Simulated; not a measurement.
Relaxation of HP (multiplicity 3; pre-relaxed with r2SCANh/def2-TZVP). Method: frozen-core CCSD(T)/def2-TZVP, unrestricted.

Input:
```yaml
crystal:
  periodic: [false, false, false]
  atoms:
    - { symbol: P, position_ang: [0.711506, -0.013916, 0.026621] }
    - { symbol: H, position_ang: [-0.711506, 0.013916, -0.026621] }
basis:
  gaussian: { orbitals: def2-TZVP }
correlation:
  method: ccsd_t
scf:
  omitted_lower_state_checks: [cluster_reference, increment]
magnetization:
  spin_polarized: true
  initial_magnetization: 2
relax:
  f_tol: 0.004
  max_steps: 150
  escape_saddle: false
```

Output:

```
[...]
densities: 0.10 GiB planned
second order -2.75414372 eV of doubles, -0.00000000 eV of singles
coupled cluster: 0.09 GiB planned
cycle   1  -3.23427231 eV  change   -4.8e-1 eV  update   5.5e-2  0.02 s
cycle   2  -3.41977762 eV  change   -1.9e-1 eV  update   2.2e-2  0.02 s
cycle   3  -3.43275407 eV  change   -1.3e-2 eV  update   6.8e-3  0.02 s
cycle   4  -3.43322284 eV  change   -4.7e-4 eV  update   1.8e-3  0.02 s
cycle   5  -3.43288834 eV  change    3.3e-4 eV  update   7.0e-4  0.01 s
cycle   6  -3.43295911 eV  change   -7.1e-5 eV  update   2.4e-4  0.01 s
cycle   7  -3.43304125 eV  change   -8.2e-5 eV  update   7.3e-5  0.01 s
cycle   8  -3.43300780 eV  change    3.3e-5 eV  update   2.7e-5  0.01 s
cycle   9  -3.43300823 eV  change   -4.2e-7 eV  update   9.0e-6  0.01 s
cycle  10  -3.43301120 eV  change   -3.0e-6 eV  update   2.7e-6  0.01 s
cycle  11  -3.43301154 eV  change   -3.5e-7 eV  update   7.5e-7  0.01 s
perturbative tasks: 0 of 880
perturbative tasks: 64 of 880
perturbative tasks: 128 of 880
perturbative tasks: 192 of 880
perturbative tasks: 256 of 880
perturbative tasks: 320 of 880
perturbative tasks: 384 of 880
perturbative tasks: 448 of 880
perturbative tasks: 512 of 880
perturbative tasks: 576 of 880
perturbative tasks: 640 of 880
perturbative tasks: 704 of 880
perturbative tasks: 768 of 880
perturbative tasks: 832 of 880
perturbative correction -0.11655574 eV, -0.0042833443 hartree
the calculation of the forces begins
relax step   1: F+E_penalty+E_count = -9290.57948116 eV  Δ(F+E_penalty+E_count) = +0.000e0 eV  max|allowed force component| = 6.926e-2 eV/Å  Δτ_max = 0.0000 Å  (34 SCF iters, accepted)
these checks for a lower state are left out or cut short: starts, cluster_reference, orbital_swaps, neighbouring_geometries, increment
integrals: 0.01 GiB planned
293 factors; integrals over basis functions are off by at most 2.9e-4 eV
mean field: 0.07 GiB planned
mean field evaluation 16: about -9287.0285 eV, gradient 5.7e-2 eV
mean field -9287.02926807 eV, -341.2920306269 hartree, gradient 2.1e-6 eV, S^2 2.028283; 0 other end points of the search recorded, 0 dependent functions left out
5 core orbitals not correlated
reference -9287.02926807 eV, -341.2920306269 hartree; 4, 2 occupied and 34, 36 virtual orbitals, 293 factors
densities: 0.10 GiB planned
second order -2.75451858 eV of doubles, -0.00000000 eV of singles
coupled cluster: 0.09 GiB planned
cycle   1  -3.23474168 eV  change   -4.8e-1 eV  update   5.5e-2  0.02 s
cycle   2  -3.42039640 eV  change   -1.9e-1 eV  update   2.2e-2  0.01 s
cycle   3  -3.43339766 eV  change   -1.3e-2 eV  update   6.8e-3  0.01 s
cycle   4  -3.43386744 eV  change   -4.7e-4 eV  update   1.8e-3  0.01 s
cycle   5  -3.43353250 eV  change    3.3e-4 eV  update   7.0e-4  0.01 s
cycle   6  -3.43360305 eV  change   -7.1e-5 eV  update   2.4e-4  0.01 s
cycle   7  -3.43368441 eV  change   -8.1e-5 eV  update   7.3e-5  0.01 s
cycle   8  -3.43365131 eV  change    3.3e-5 eV  update   2.7e-5  0.01 s
cycle   9  -3.43365189 eV  change   -5.8e-7 eV  update   9.0e-6  0.01 s
cycle  10  -3.43365484 eV  change   -3.0e-6 eV  update   2.7e-6  0.01 s
cycle  11  -3.43365493 eV  change   -9.3e-8 eV  update   7.6e-7  0.01 s
perturbative tasks: 0 of 880
perturbative tasks: 64 of 880
perturbative tasks: 128 of 880
perturbative tasks: 192 of 880
perturbative tasks: 256 of 880
perturbative tasks: 320 of 880
perturbative tasks: 384 of 880
perturbative tasks: 448 of 880
perturbative tasks: 512 of 880
perturbative tasks: 576 of 880
perturbative tasks: 640 of 880
perturbative tasks: 704 of 880
perturbative tasks: 768 of 880
perturbative tasks: 832 of 880
perturbative correction -0.11666173 eV, -0.0042872394 hartree
the calculation of the forces begins
relax step   2: F+E_penalty+E_count = -9290.57958472 eV  Δ(F+E_penalty+E_count) = -1.036e-4 eV  max|allowed force component| = 2.451e-2 eV/Å  Δτ_max = 0.0011 Å  (25 SCF iters, accepted)
these checks for a lower state are left out or cut short: starts, cluster_reference, orbital_swaps, neighbouring_geometries, increment
integrals: 0.01 GiB planned
293 factors; integrals over basis functions are off by at most 2.9e-4 eV
mean field: 0.07 GiB planned
mean field -9287.02886942 eV, -341.2920159768 hartree, gradient 1.9e-6 eV, S^2 2.028274; 0 other end points of the search recorded, 0 dependent functions left out
5 core orbitals not correlated
reference -9287.02886942 eV, -341.2920159768 hartree; 4, 2 occupied and 34, 36 virtual orbitals, 293 factors
densities: 0.10 GiB planned
second order -2.75472528 eV of doubles, -0.00000000 eV of singles
coupled cluster: 0.09 GiB planned
cycle   1  -3.23500046 eV  change   -4.8e-1 eV  update   5.5e-2  0.02 s
cycle   2  -3.42073787 eV  change   -1.9e-1 eV  update   2.2e-2  0.02 s
cycle   3  -3.43375243 eV  change   -1.3e-2 eV  update   6.8e-3  0.02 s
cycle   4  -3.43422331 eV  change   -4.7e-4 eV  update   1.8e-3  0.02 s
cycle   5  -3.43388801 eV  change    3.4e-4 eV  update   7.0e-4  0.02 s
cycle   6  -3.43395795 eV  change   -7.0e-5 eV  update   2.4e-4  0.01 s
cycle   7  -3.43403964 eV  change   -8.2e-5 eV  update   7.3e-5  0.02 s
cycle   8  -3.43400637 eV  change    3.3e-5 eV  update   2.7e-5  0.01 s
cycle   9  -3.43400689 eV  change   -5.3e-7 eV  update   9.1e-6  0.01 s
cycle  10  -3.43400979 eV  change   -2.9e-6 eV  update   2.7e-6  0.01 s
cycle  11  -3.43401001 eV  change   -2.2e-7 eV  update   7.5e-7  0.02 s
perturbative tasks: 0 of 880
perturbative tasks: 64 of 880
perturbative tasks: 128 of 880
perturbative tasks: 192 of 880
perturbative tasks: 256 of 880
perturbative tasks: 320 of 880
perturbative tasks: 384 of 880
perturbative tasks: 448 of 880
perturbative tasks: 512 of 880
perturbative tasks: 576 of 880
perturbative tasks: 640 of 880
perturbative tasks: 704 of 880
perturbative tasks: 768 of 880
perturbative tasks: 832 of 880
perturbative correction -0.11672021 eV, -0.0042893884 hartree
the calculation of the forces begins
mean field evaluation 32: about -9287.0281 eV, gradient 1.5e-2 eV
relax step   3: F+E_penalty+E_count = -9290.57959963 eV  Δ(F+E_penalty+E_count) = -1.491e-5 eV  max|allowed force component| = 9.705e-5 eV/Å  Δτ_max = 0.0006 Å  (24 SCF iters, accepted)
these checks for a lower state are left out or cut short: cluster_reference, increment
integrals: 0.01 GiB planned
293 factors; integrals over basis functions are off by at most 2.9e-4 eV
mean field: 0.07 GiB planned
mean field -9287.02886942 eV, -341.2920159768 hartree, gradient 1.9e-6 eV, S^2 2.028274; 1 other end points of the search recorded, 0 dependent functions left out
5 core orbitals not correlated
reference -9287.02886942 eV, -341.2920159768 hartree; 4, 2 occupied and 34, 36 virtual orbitals, 293 factors
densities: 0.10 GiB planned
second order -2.75472528 eV of doubles, -0.00000000 eV of singles
coupled cluster: 0.09 GiB planned
cycle   1  -3.23500046 eV  change   -4.8e-1 eV  update   5.5e-2  0.02 s
cycle   2  -3.42073787 eV  change   -1.9e-1 eV  update   2.2e-2  0.01 s
cycle   3  -3.43375243 eV  change   -1.3e-2 eV  update   6.8e-3  0.01 s
cycle   4  -3.43422331 eV  change   -4.7e-4 eV  update   1.8e-3  0.02 s
cycle   5  -3.43388801 eV  change    3.4e-4 eV  update   7.0e-4  0.02 s
cycle   6  -3.43395795 eV  change   -7.0e-5 eV  update   2.4e-4  0.02 s
cycle   7  -3.43403964 eV  change   -8.2e-5 eV  update   7.3e-5  0.02 s
cycle   8  -3.43400637 eV  change    3.3e-5 eV  update   2.7e-5  0.02 s
cycle   9  -3.43400689 eV  change   -5.3e-7 eV  update   9.1e-6  0.02 s
cycle  10  -3.43400979 eV  change   -2.9e-6 eV  update   2.7e-6  0.02 s
cycle  11  -3.43401001 eV  change   -2.2e-7 eV  update   7.5e-7  0.02 s
perturbative tasks: 0 of 880
perturbative tasks: 64 of 880
perturbative tasks: 128 of 880
perturbative tasks: 192 of 880
perturbative tasks: 256 of 880
perturbative tasks: 320 of 880
perturbative tasks: 384 of 880
perturbative tasks: 448 of 880
perturbative tasks: 512 of 880
perturbative tasks: 576 of 880
perturbative tasks: 640 of 880
perturbative tasks: 704 of 880
perturbative tasks: 768 of 880
perturbative tasks: 832 of 880
perturbative correction -0.11672021 eV, -0.0042893884 hartree
the calculation of the forces begins
Total energy: -9290.57959963 eV, -341.4225029055 hartree
Atom 0 at     0.713216    -0.013949     0.026685 Å, force     0.000097    -0.000002     0.000004 eV/Å
Atom 1 at    -0.713216     0.013949    -0.026685 Å, force    -0.000097     0.000002    -0.000004 eV/Å
Dipole moment:    -0.104306     0.002040    -0.003903 e Å
Checks for a lower state left out: cluster_reference, increment
```

Vibrations at the relaxed geometry, end of the output:

```
cycle   9  -3.43474043 eV  change   -5.1e-7 eV  update   9.2e-6  0.02 s
cycle  10  -3.43474329 eV  change   -2.9e-6 eV  update   2.7e-6  0.02 s
cycle  11  -3.43474334 eV  change   -5.1e-8 eV  update   7.7e-7  0.01 s
perturbative tasks: 0 of 880
perturbative tasks: 64 of 880
perturbative tasks: 128 of 880
perturbative tasks: 192 of 880
perturbative tasks: 256 of 880
perturbative tasks: 320 of 880
perturbative tasks: 384 of 880
perturbative tasks: 448 of 880
perturbative tasks: 512 of 880
perturbative tasks: 576 of 880
perturbative tasks: 640 of 880
perturbative tasks: 704 of 880
perturbative tasks: 768 of 880
perturbative tasks: 832 of 880
perturbative correction -0.11684094 eV, -0.0042938252 hartree
the calculation of the forces begins
Total energy: -9290.57959932 eV, -341.4225028939 hartree
Atom 0 at     0.713216    -0.013950     0.026685 Å, force     0.000098    -0.000002     0.000004 eV/Å
Atom 1 at    -0.713216     0.013950    -0.026685 Å, force    -0.000098     0.000002    -0.000004 eV/Å
Dipole moment:    -0.104306     0.002040    -0.003903 e Å
Vibrations: 2363.13 cm⁻¹, zero-point energy 0.146495 eV
Checks for a lower state left out: cluster_reference, increment
```

Outcome: the intended bonds are there; minimum. No other multiplicity that converged ends lower. <S²> of the reference = 2.03. Bonds are judged by distance (1.2 times the sum of covalent radii, 1.32 for bridging hydrogen, 1.5 where pieces are held stiffly; atoms across a flat four-ring of two O, N, S or halogen bridges, and doubly bridged s-block atoms, are not joined).
